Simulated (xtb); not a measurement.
xtb input (GFN2-xTB):

```bash
xtb mol.xyz --gfn 2 --ohess tight --chrg -1 --uhf 1
```
mol.xyz:
```
4

O     -0.71247541    -1.21766592    -0.03382526
S     -0.01288794     0.00489579    -0.00635196
O     -0.70043075     1.24772269    -0.03596111
O      1.40758800    -0.03051156     0.02851520
```

Output:

```
-----------------------------------------------------------
     |                   =====================                   |
     |                           x T B                           |
     |                   =====================                   |
     |                         S. Grimme                         |
     |          Mulliken Center for Theoretical Chemistry        |
     |                    University of Bonn                     |
      -----------------------------------------------------------

   xtb is free software: you can redistribute it and/or modify it under
   the terms of the GNU Lesser General Public License as published by
   the Free Software Foundation, either version 3 of the License, or
   (at your option) any later version.

   xtb is distributed in the hope that it will be useful,
   but WITHOUT ANY WARRANTY; without even the implied warranty of
   MERCHANTABILITY or FITNESS FOR A PARTICULAR PURPOSE.  See the
   GNU Lesser General Public License for more details.

   Cite this work as:
   * C. Bannwarth, E. Caldeweyher, S. Ehlert, A. Hansen, P. Pracht,
     J. Seibert, S. Spicher, S. Grimme, WIREs Comput. Mol. Sci., 2020, 11,
     e01493. DOI: 10.1002/wcms.1493

   for GFN2-xTB:
   * C. Bannwarth, S. Ehlert and S. Grimme., J. Chem. Theory Comput., 2019,
     15, 1652-1671. DOI: 10.1021/acs.jctc.8b01176
   for GFN1-xTB:
   * S. Grimme, C. Bannwarth, P. Shushkov, J. Chem. Theory Comput., 2017,
     13, 1989-2009. DOI: 10.1021/acs.jctc.7b00118
   for GFN0-xTB:
   * P. Pracht, E. Caldeweyher, S. Ehlert, S. Grimme, ChemRxiv, 2019, preprint.
     DOI: 10.26434/chemrxiv.8326202.v1
   for GFN-FF:
   * S. Spicher and S. Grimme, Angew. Chem. Int. Ed., 2020, 59, 15665-15673.
     DOI: 10.1002/anie.202004239

   for ALPB and GBSA implicit solvation:
   * S. Ehlert, M. Stahn, S. Spicher, S. Grimme, J. Chem. Theory Comput.,
     2021, 17, 4250-4261. DOI: 10.1021/acs.jctc.1c00471

   for ddCOSMO and CPCM-X implicit solvation:
   * M. Stahn, S. Ehlert, S. Grimme, J. Phys. Chem. A,
     2023, XX, XXXX-XXXX. DOI: 10.1021/acs.jpca.3c04382

   for DFT-D4:
   * E. Caldeweyher, C. Bannwarth and S. Grimme, J. Chem. Phys., 2017,
     147, 034112. DOI: 10.1063/1.4993215
   * E. Caldeweyher, S. Ehlert, A. Hansen, H. Neugebauer, S. Spicher,
     C. Bannwarth and S. Grimme, J. Chem. Phys., 2019, 150, 154122.
     DOI: 10.1063/1.5090222
   * E. Caldeweyher, J.-M. Mewes, S. Ehlert and S. Grimme, Phys. Chem. Chem. Phys.
     2020, 22, 8499-8512. DOI: 10.1039/D0CP00502A

   for sTDA-xTB:
   * S. Grimme and C. Bannwarth, J. Chem. Phys., 2016, 145, 054103.
     DOI: 10.1063/1.4959605

   in the mass-spec context:
   * V. Asgeirsson, C. Bauer and S. Grimme, Chem. Sci., 2017, 8, 4879.
[...]
 ---------------------------------------------------------------------------
     1   8 O    1.848 --     2 S    1.558     3 O    0.145     4 O    0.145
     2  16 S    4.673 --     1 O    1.558     4 O    1.558     3 O    1.558
     3   8 O    1.848 --     2 S    1.558     4 O    0.145     1 O    0.145
     4   8 O    1.848 --     2 S    1.558     3 O    0.145     1 O    0.145
 ---------------------------------------------------------------------------

Topologies differ in total number of bonds
Writing topology from bond orders to xtbtopo.mol

molecular dipole:
                 x           y           z       tot (Debye)
 q only:       -0.067       0.091       0.847
   full:       -0.046       0.065       0.618       1.584
molecular quadrupole (traceless):
                xx          xy          yy          xz          yz          zz
 q only:       -3.378      -0.108      -3.332      -0.947       1.162       6.710
  q+dip:       -3.872      -0.123      -3.818      -1.080       1.329       7.691
   full:       -3.917      -0.125      -3.862      -1.092       1.345       7.779

           -------------------------------------------------
          |                Geometry Summary                 |
           -------------------------------------------------

      molecular mass/u    :       80.0630022
   center of mass at/Å    :       -0.0100920       0.0079680       0.0486043
  moments of inertia/u·Å² :        0.5265179E+02   0.5266181E+02   0.9896631E+02
rotational constants/cm⁻¹ :        0.3201721E+00   0.3201111E+00   0.1703371E+00

           -------------------------------------------------
          |               Frequency Printout                |
           -------------------------------------------------
 projected vibrational frequencies (cm⁻¹)
eigval :       -0.00    -0.00    -0.00    -0.00     0.00     0.00
eigval :      436.24   436.35   507.29   935.42  1021.25  1021.62
 reduced masses (amu)
   1: 20.18   2: 17.17   3: 19.57   4: 18.30   5: 19.36   6: 21.87   7: 18.00   8: 18.00
   9: 23.70  10: 17.93  11: 23.05  12: 23.05
 IR intensities (km·mol⁻¹)
   1:  4.36   2:  4.60   3: 10.67   4:  1.25   5:  9.49   6: 11.56   7: 34.30   8: 34.27
   9:121.90  10: 33.16  11:425.60  12:425.88
 Raman intensities (Ä⁴*amu⁻¹)
   1:  0.00   2:  0.00   3:  0.00   4:  0.00   5:  0.00   6:  0.00   7:  0.00   8:  0.00
   9:  0.00  10:  0.00  11:  0.00  12:  0.00
 output can be read by thermo (or use thermo option).
 writing <g98.out> molden fake output.
 recommended (thermochemical) frequency scaling factor: 1.0
           -------------------------------------------------
          |             Thermodynamic Functions             |
           -------------------------------------------------

c3v symmetry found (for desy threshold:  0.10E+00) used in thermo

          ...................................................
          :                      SETUP                      :
          :.................................................:
          :  # frequencies                           6      :
          :  # imaginary freq.                       0      :
          :  linear?                             false      :
          :  only rotor calc.                    false      :
          :  symmetry                              c3v      :
          :  rotational number                       3      :
          :  scaling factor                  1.0000000      :
          :  rotor cutoff                   50.0000000 cm⁻¹ :
          :  imag. cutoff                  -20.0000000 cm⁻¹ :
          :.................................................:

    mode    ω/cm⁻¹     T·S(HO)/kcal·mol⁻¹    T·S(FR)/kcal·mol⁻¹   T·S(vib)
   ------------------------------------------------------------------------
Note: The following floating-point exceptions are signalling: IEEE_DENORMAL
normal termination of xtb
   ------------------------------------------------------------------------

   temp. (K)  partition function   enthalpy   heat capacity  entropy
                                   cal/mol     cal/K/mol   cal/K/mol   J/K/mol
 298.15  VIB   1.46                  555.473      5.178      2.610
         ROT  0.133E+05              888.752      2.981     21.857
         INT  0.194E+05             1444.225      8.159     24.467
         TR   0.693E+27             1481.254      4.968     39.037
         TOT                        2925.4790    13.1271    63.5042   265.7016

       T/K    H(0)-H(T)+PV         H(T)/Eh          T*S/Eh         G(T)/Eh
   ------------------------------------------------------------------------
    298.15    0.466205E-02    0.145907E-01    0.301729E-01   -0.155822E-01
   ------------------------------------------------------------------------

         :::::::::::::::::::::::::::::::::::::::::::::::::::::
         ::                  THERMODYNAMIC                  ::
         :::::::::::::::::::::::::::::::::::::::::::::::::::::
         :: total free energy         -15.660938451955 Eh   ::
         ::.................................................::
         :: total energy              -15.645356242339 Eh   ::
         :: zero point energy           0.009928641953 Eh   ::
         :: G(RRHO) w/o ZPVE           -0.025510851569 Eh   ::
         :: G(RRHO) contrib.           -0.015582209616 Eh   ::
         :::::::::::::::::::::::::::::::::::::::::::::::::::::

optimized geometry written to: xtbopt.xyz

           -------------------------------------------------
          | TOTAL ENERGY              -15.645356242339 Eh   |
          | TOTAL ENTHALPY            -15.630765552893 Eh   |
          | TOTAL FREE ENERGY         -15.660938451955 Eh   |
          | GRADIENT NORM               0.000182282893 Eh/α |
          | HOMO-LUMO GAP               7.503978695885 eV   |
           -------------------------------------------------

------------------------------------------------------------------------
------------------------------------------------------------------------
 total:
 SCF:
 ANC optimizer:
 analytical hessian:
```
